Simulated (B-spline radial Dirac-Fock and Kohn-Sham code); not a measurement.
# Auger decay of the M1 hole in Cf

System: neutral californium, configuration [Rn] 5f10 7s2.

Input file task.json (cfg lists n, l and occupation; rrms is the nuclear radius in fm):

```json
{"items": [{
  "Z": 98,
  "q": 0,
  "cfg": [[1, 0, 2], [2, 0, 2], [2, 1, 6], [3, 0, 2], [3, 1, 6], [3, 2, 10], [4, 0, 2], [4, 1, 6], [4, 2, 10], [4, 3, 14], [5, 0, 2], [5, 1, 6], [5, 2, 10], [5, 3, 10], [6, 0, 2], [6, 1, 6], [7, 0, 2]],
  "A": 251,
  "rrms": 5.8435,
  "do": ["binding", "quiet", "decay"],
  "holes": ["K", "L1", "L2", "L3", "M1", "M2", "M3", "M4", "M5", "N1", "N2", "N3", "N4", "N5", "N6", "N7"]
}]}
```

Launch: `python xray_run.py task.json out`

These are calculated numbers from a B-spline atomic structure program; the model is a relativistic independent-particle model: LDA orbitals of the hole state, radiative multipoles to third order, Auger rates from the Coulomb interaction with a continuum orbital, Dirac-Fock energies. Kinetic energies are configuration averages from the vacuum level; the two-hole energies are estimated from single-hole states.

```
transition  kinetic energy (eV)  width (meV)  share (%)
   M1-M2O2                45.11          363        1.8
   M1-M2O3                130.0          403        2.0
   M1-M2O5                262.5          293        1.5
   M1-M3N3                299.3          653        3.2
   M1-M4N1                407.5          549        2.7
   M1-M5N1                644.7          738        3.7
   M1-M3N5                658.9          527        2.6
   M1-M3N6               1054.4         4300       21.4
   M1-M3N7               1071.9         5110       25.4
   M1-M5N3               1174.3          260        1.3
   M1-M5N4               1472.9          251        1.2
   M1-M5N5               1535.7          330        1.6
   M1-M3O6               1620.1          252        1.3
   M1-M3O7               1622.0          288        1.4
   M1-M5N6               1930.7          260        1.3
   M1-M5N7               1949.3          375        1.9
```

Coster-Kronig rates are the weakest part of this model and often come out 1.5 to 2.5 times too large. The listed channels hold 74 % of the non-radiative rate. Summed by principal shells, of 20.1 eV in all: MMN 73.1 %, MMO 16.2 %, MNN 6.6 %, MNO 2.0 %, MMP 1.7 %.
